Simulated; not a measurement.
All-electron atom: Pu+ in [Rn] 5f6 7s1 (the NIST ground configuration).

Calculated with a radial shooting solver on a logarithmic mesh with Libxc functionals: Dirac Kohn-Sham, revPBE, spin-unpolarised, spherical densities, point nucleus; open shells are shared between the two j in proportion to 2j + 1.

Energy parts (hartree):
part                       energy
total                 -29692.3418
kinetic                36901.8185
electron-nucleus      -77117.7453
Hartree                11022.5084
exchange-correlation    -498.9233

Orbitals (lengths in bohr, moments of r in powers of bohr):
orbital     occ.  eigenvalue (hartree)       <r^4>  small-component weight
1s1/2          2             -4487.521   1.739e-07                1.34e-01
2s1/2          2             -845.0437  0.00002335                3.18e-02
2p1/2          2             -815.0797  0.00001330                3.19e-02
2p3/2          4             -658.3477  0.00002606                2.67e-02
3s1/2          2             -214.8913   0.0008302                1.09e-02
3p1/2          2             -201.3370   0.0007024                1.09e-02
3p3/2          4             -165.0138    0.001146                9.36e-03
3d3/2          4             -143.8679   0.0007213                9.26e-03
3d5/2          6             -136.5941   0.0008287                8.88e-03
4s1/2          2             -55.55718     0.01667                4.00e-03
4p1/2          2             -49.42292     0.01691                3.90e-03
4p3/2          4             -39.85063     0.02630                3.31e-03
4d3/2          4             -30.17906     0.02725                3.10e-03
4d5/2          6             -28.43222     0.03075                2.96e-03
4f5/2          6             -15.70906     0.03159                2.62e-03
4f7/2          8             -15.24534     0.03348                2.56e-03
5s1/2          2             -12.55790      0.2935                1.31e-03
5p1/2          2             -10.14277      0.3500                1.21e-03
5p3/2          4              -7.82139      0.5507                1.01e-03
5d3/2          4              -4.30399      0.9190                8.08e-04
5d5/2          6              -3.95922       1.053                7.62e-04
5f5/2    2.57143              -0.31336       15.09                3.37e-04
5f7/2    3.42857              -0.27587       19.06                3.17e-04
6s1/2          2              -2.01750       7.337                3.13e-04
6p1/2          2              -1.32475       12.23                2.47e-04
6p3/2          4              -0.96196       22.54                1.83e-04
7s1/2          1              -0.32367       390.9                4.22e-05

The highest occupied level is 5f7/2 at -7.507 eV. The density falls to 0.001 e/bohr^3 at r = 4.58 bohr. For comparison, the ionisation energy in NIST's Atomic Spectra Database is 11.5 eV (semi-empirical). In exact Kohn-Sham theory the highest level is minus the ionisation energy, but local and semilocal functionals leave it too shallow, through self-interaction and a potential that decays too fast; potentials with the right tail come closer. Summed over all electrons, <r^2> = 74.41 bohr^2, which gives a Langevin (diamagnetic) susceptibility term of -58.9 x 10^-6 cm^3/mol.

Beside tabulated values, note that spin-unpolarised runs miss the spin-polarisation part of the exchange energy of open shells.

The calculation behind this needed 0.28 s (wall time) on one thread (processor not recorded).
